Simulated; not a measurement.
Reactions of C$_{8}$H$_{18}$S, SMILES `CCCCSCCCC`.

Program: an electronic-structure code. Geometries: PBE0-D4/def2-TZVP. ΔE: electronic, gas phase. CBS: MP2 limit from def2 TZ/QZ plus the TZ coupled-cluster correction, frozen cores. This one scheme is used for every species, atoms too. For atomizations the MP2-based limit and the directly extrapolated one differ by several kJ/mol either way, and by 10 to 25 for some Ge, Se and Sn compounds, so smaller differences from it don't rank the levels. Functionals use def2-TZVPP. Open shells (•) are unrestricted, without spin–orbit coupling. Spin–orbit coupling would lower the free atoms: a little for C, S. Each species was taken in one conformer, which may not be the lowest.

| reaction | CCSD(T)/CBS(def2) (kcal/mol) |
| --- | --- |
| `CCCCSCCCC` + H–F → `CCCCF` + `CCCCS` | 9.7 |
| `CCCCSCCCC` + `C#CC` → `C#CCCCCC` + `CCCCS` | ? |
| `CCCCSCCCC` + `[F][AlH2]` → `CC[CH2][AlH][F]` + `CCCCSC` | -6.7 |
| `CCCCSCCCC` → 8 C• + 18 H• + S• | ? |
| `CCCCSCCCC` + `CCO` → `CCCC(C)O` + `CCCCSC` | -2.9 |
| `CCCCSCCCC` + `CC(C)(C)O` → `CCCCOC(C)(C)C` + `CCCCS` | 8.5 |
| `CCCCSCCCC` + H₂ → `CCCCSC` + `CCC` | ? |
| `CCCCSCCCC` + `C=O` → `CCCC=O` + `CCCCSC` | -7.7 |
| `CCCCSCCCC` + CH₃SH → `CCCSC` + `CCCCSC` | 0.6 |
| `CCCCSCCCC` + `C=CC(=O)O` → `C=CC(=O)OCCCC` + `CCCCS` | 6.9 |

Task: Fill in the missing values. (Estimate.)

Result: the program gave: `CCCCSCCCC` + `C#CC` → `C#CCCCCC` + `CCCCS`: -0.4 kcal/mol; `CCCCSCCCC` → 8 C• + 18 H• + S•: +2535.9 kcal/mol; `CCCCSCCCC` + H₂ → `CCCCSC` + `CCC`: -13.3 kcal/mol.

Largest T1 diagnostic: 0.015, for `C=O`.

Wall-clock times of runs on species here (2 to 27 atoms): PBE0-D4/def2-TZVPP single point (21 runs), 0.05 to 12 s each on 2 to 5 threads, plus one NVIDIA H100 GPU for 6 of the runs; CCSD(T)/def2-TZVPP single point (21 runs), 0.1 s to 18 min each on 2 to 5 threads, plus one NVIDIA H100 GPU for 6 of the runs. They ran on various AMD EPYC, Arm Neoverse and Intel Xeon processors (where recorded). Some hosts and some GPUs were shared, so the times are rough. The program was a development build.
